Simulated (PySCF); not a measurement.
# A survey of ¹⁹F NMR shifts

- GFN2-xTB geometry
- GIAO PBE0/pcSseg-1 shieldings
- code: PySCF 2.14
- equivalent nuclei averaged, one computed conformer, in vacuum, non-relativistic

Shieldings were converted by a linear fit to measured shifts: ¹⁹F: δ = 146.13 − 0.903σ +14.6 on sp3 carbon (rms 6.0 ppm, 223 shifts, 7.0 ppm with the 5 outliers that the fit left out vs CFCl3, solution or neat liquid). Occasional misses reach two or three times the rms, and more in compound classes unlike the fitted ones.

(1) Give the ¹⁹F shifts of `CS[SiH2][C@](F)([SiH3])C[SiH3]`.

(2) Order these by ¹⁹F shift, lowest first.
A. C=C[C@@H](CF)C(=O)NC
B. C=C[P@]1(=O)C(F)=C1[SiH3]
C. CS[C@](F)([SiH3])[SiH2]C[SiH3]
D. FC(F)(F)C(F)(F)F
E. CN(C)C(=O)C/C=C\F

## Answers

(1) 
| compound | environment | δ (ppm) |
| --- | --- | --- |
| CS[SiH2][C@](F)([SiH3])C[SiH3] | fluorine on an sp3 carbon | -207.1 |

(2) A (-226.9 ppm, fluorine on an sp3 carbon), C (-199.2 ppm, fluorine on an sp3 carbon), E (-127.7 ppm, vinylic fluorine), D (-84.0 ppm, fluorine of a CF3 group), B (-54.2 ppm, vinylic fluorine).

Time and hardware: 6 timed runs behind this (PBE0/pcSseg-1 NMR shielding; inputs of 8 to 21 atoms) took 11 to 94 s of wall time each (median 51 s), on one thread of various Arm Neoverse and Intel Xeon processors (where recorded). Some hosts were shared with other jobs, which can slow a run.
